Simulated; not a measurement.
# Nudged elastic band run: SiB₉H₄N₉

input.yaml

```yaml
crystal:
  lattice:
    - [7.53, 0.0, 0.0]
    - [-3.765, 6.521171, 0.0]
    - [0.0, 0.0, 12.0]
  atoms:
    - { symbol: B, position: [-0.03796402, -0.02927522, 0.07115099] }
    - { symbol: "N", position: [0.18415596, 0.08191296, 0.07129702] }
    - { symbol: B, position: [-0.0379327, 0.30432397, 0.07113438] }
    - { symbol: "N", position: [0.18419189, 0.4152741, 0.07105474] }
    - { symbol: B, position: [-0.03802714, 0.63747844, 0.0715038] }
    - { symbol: "N", position: [0.18418596, 0.74858817, 0.07159736] }
    - { symbol: B, position: [0.29528681, -0.02919265, 0.07150843] }
    - { symbol: "N", position: [0.51750135, 0.08191229, 0.07135363] }
    - { symbol: B, position: [0.29529101, 0.30414976, 0.07147148] }
    - { symbol: "N", position: [0.51751927, 0.41525519, 0.07180386] }
    - { symbol: B, position: [0.29529863, 0.63748406, 0.07148237] }
    - { symbol: "N", position: [0.51753571, 0.74861417, 0.07150853] }
    - { symbol: B, position: [0.628452, -0.02926002, 0.07127388] }
    - { symbol: "N", position: [0.85084371, 0.08193176, 0.07126924] }
    - { symbol: B, position: [0.62862575, 0.30413591, 0.0716123] }
    - { symbol: "N", position: [0.85086417, 0.41524456, 0.07140096] }
    - { symbol: B, position: [0.62863738, 0.63748412, 0.07161762] }
    - { symbol: "N", position: [0.85086397, 0.7485937, 0.07128585] }
    - { symbol: Si, position: [0.8552173, 1.08099097, 0.35760718] }
    - { symbol: H, position: [0.71887011, 1.15882346, 0.31821912] }
    - { symbol: H, position: [0.77554778, 0.86715635, 0.31683969] }
    - { symbol: H, position: [1.06753439, 1.2157321, 0.31517144] }
    - { symbol: H, position: [0.85804823, 1.08125194, 0.48195883] }
basis:
  ecutwfc: 420.0
kpoints:
  mp_grid: { grid: [2, 2, 1] }
hamiltonian:
  xc: pbe
  dispersion: d3bj
  pseudopotentials: { kind: paw, paw: { folder: soft_1 } }
scf:
  occupations: { method: gaussian, width: 0.02 }
  lower_state_search: "off"
neb:
  images: 3
  f_tol: 0.05
  initial_path: linear
  max_iterations: 69
  final_atoms:
    - { symbol: B, position: [-0.03821467, -0.02926002, 0.07127388] }
    - { symbol: "N", position: [0.18417704, 0.08193176, 0.07126924] }
    - { symbol: B, position: [-0.03804092, 0.30413591, 0.0716123] }
    - { symbol: "N", position: [0.1841975, 0.41524456, 0.07140096] }
    - { symbol: B, position: [-0.03802929, 0.63748412, 0.07161762] }
    - { symbol: "N", position: [0.1841973, 0.7485937, 0.07128585] }
    - { symbol: B, position: [0.29536931, -0.02927522, 0.07115099] }
    - { symbol: "N", position: [0.51748929, 0.08191296, 0.07129702] }
    - { symbol: B, position: [0.29540063, 0.30432397, 0.07113438] }
    - { symbol: "N", position: [0.51752522, 0.4152741, 0.07105474] }
    - { symbol: B, position: [0.29530619, 0.63747844, 0.0715038] }
    - { symbol: "N", position: [0.51751929, 0.74858817, 0.07159736] }
    - { symbol: B, position: [0.62862014, -0.02919265, 0.07150843] }
    - { symbol: "N", position: [0.85083468, 0.08191229, 0.07135363] }
    - { symbol: B, position: [0.62862434, 0.30414976, 0.07147148] }
    - { symbol: "N", position: [0.8508526, 0.41525519, 0.07180386] }
    - { symbol: B, position: [0.62863196, 0.63748406, 0.07148237] }
    - { symbol: "N", position: [0.85086904, 0.74861417, 0.07150853] }
    - { symbol: Si, position: [1.18855063, 1.08099097, 0.35760718] }
    - { symbol: H, position: [1.05220344, 1.15882346, 0.31821912] }
    - { symbol: H, position: [1.10888111, 0.86715635, 0.31683969] }
    - { symbol: H, position: [1.40086772, 1.2157321, 0.31517144] }
    - { symbol: H, position: [1.19138156, 1.08125194, 0.48195883] }
  order_check: true
```

Command:

```bash
$ dft run input.yaml --threads 1 --pin off --max-ram 3072MiB --backend cpu --events-out ev --progress --plain --runs-dir out
```

Output, in part (warnings, iteration lines):

```
NEB end point (image 0): max|allowed force component| = 2.786e-2 eV/Å (the criterion of neb.relax_end_points is 1.000e-2)
NEB end point (image 4): max|allowed force component| = 2.786e-2 eV/Å (the criterion of neb.relax_end_points is 1.000e-2)
NEB iter   1: max|band force component| = 8.057e-2 eV/Å  barrier→ = 0.0356 eV  barrier← = 0.0356 eV  CI = image 2  Δτ_max = 0.2000 Å  (44 SCF iters)
NEB iter   2: max|band force component| = 6.200e-2 eV/Å  barrier→ = 0.0270 eV  barrier← = 0.0270 eV  CI = image 2  Δτ_max = 0.0574 Å  (22 SCF iters)
NEB iter   3: max|band force component| = 1.088e-2 eV/Å  barrier→ = 0.0244 eV  barrier← = 0.0244 eV  CI = image 2  Δτ_max = 0.1740 Å  (19 SCF iters)
NEB iter   4: max|band force component| = 1.554e-1 eV/Å  barrier→ = 0.0224 eV  barrier← = 0.0224 eV  CI = image 2  Δτ_max = 0.0869 Å  (7 SCF iters)
NEB iter   5: max|band force component| = 3.906e-2 eV/Å  barrier→ = 0.0204 eV  barrier← = 0.0204 eV  CI = image 2  Δτ_max = 0.1038 Å  (21 SCF iters)
NEB iter   6: max|band force component| = 2.123e-1 eV/Å  barrier→ = 0.0194 eV  barrier← = 0.0194 eV  CI = image 2  Δτ_max = 0.0851 Å  (7 SCF iters)
NEB iter   7: max|band force component| = 2.571e-2 eV/Å  barrier→ = 0.0190 eV  barrier← = 0.0190 eV  CI = image 2  Δτ_max = 0.0723 Å  (20 SCF iters)
NEB iter   8: max|band force component| = 1.399e-1 eV/Å  barrier→ = 0.0186 eV  barrier← = 0.0186 eV  CI = image 2  Δτ_max = 0.0758 Å  (6 SCF iters)
NEB iter   9: max|band force component| = 2.132e-2 eV/Å  barrier→ = 0.0183 eV  barrier← = 0.0183 eV  CI = image 2  CI's point: of a kind that is not told: the force calls were inconclusive, a negative curvature could not be distinguished from the path's own, the only one lies far off the path, or fixed occupations may fill a level only in part  Δτ_max = 0.0000 Å  (276 SCF iters)
```

The run converged. The band force fell under the threshold earlier too, but the program's further tests of the path sent the band on. By the program's own check the climbing image is of a kind that is not told: the force calls were inconclusive, a negative curvature could not be distinguished from the path's own, the only one lies far off the path, or fixed occupations may fill a level only in part (lowest curvatures found: 0.00 and 0.06 eV/Å²). Limits of this set-up: slab without dipole correction.

Final band:

| image | path coordinate (Å) | energy (eV) |
| --- | --- | --- |
| 0 | 0.00 | 0.000 |
| 1 | 1.40 | 0.013 |
| 2 | 2.81 | 0.018 |
| 3 | 4.24 | 0.013 |
| 4 | 5.68 | 0.000 |

Time of the run: 8.7 min on 1 thread of Arm Neoverse V1, with other jobs on the host, peak memory 1 GiB.
